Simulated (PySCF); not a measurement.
Deuteron quadrupole couplings in `C=C(C)c1c(F)c1=O`

Species: C6H5FO.
Cartesian coordinates in Å at the GFN2-xTB level; atoms count from 1:
```xyz
13
C6H5FO angstrom
C     -1.1671    1.2760    0.5668
C     -0.5658    0.1997    0.0544
C     -1.2905   -0.9343   -0.6055
C      0.8627    0.0881    0.1246
C      1.9679   -0.6282   -0.1964
F      2.3764   -1.7239   -0.8163
C      2.1710    0.5720    0.5353
O      2.8720    1.3680    1.0768
H     -0.5994    2.0626    1.0333
H     -2.2359    1.3972    0.5277
H     -1.1007   -1.8622   -0.0678
H     -0.9345   -1.0644   -1.6263
H     -2.3606   -0.7502   -0.6245
```

Level: PBE0/pcSseg-1 (PySCF, non-relativistic); Q(2H) = 0.00286 b; rigid geometry, the same for H and D, with no vibrational averaging.

Question: Rank these positions by the coupling χzz of a deuteron there, largest first.
A. H9 (vinylic hydrogen)
B. H11 (methyl hydrogen)
C. H13 (methyl hydrogen)

Answer: A (223 kHz), C (212 kHz), B (208 kHz).

Question: Give the electric field gradient Vzz (the principal value of largest size), its asymmetry and the 2H coupling at each hydrogen.

Answer: 
```
atom  bonded to  bond length (Å)  Vzz (au)     η  χzz (kHz)
  H9         C1            1.076    0.3313  0.05        223
 H10         C1            1.076    0.3348  0.04        225
 H11         C3            1.089    0.3093  0.03        208
 H12         C3            1.089    0.3098  0.03        208
 H13         C3            1.086    0.3156  0.04        212
```

Geometry: GFN2-xTB, one conformer, isolated molecule. GFN2-xTB bond lengths can be off by several hundredths of an ångström, more for odd bonds, and the gradients follow them. With so small a basis the couplings can be 20 % off.

The run behind these numbers computed NMR shieldings as well. Hardware: an Intel Xeon Platinum 8488C with one thread, shared host with 96 logical CPUs at a one-minute load of 66. Cost: 21 s of wall time, 0.72 GiB resident at most.
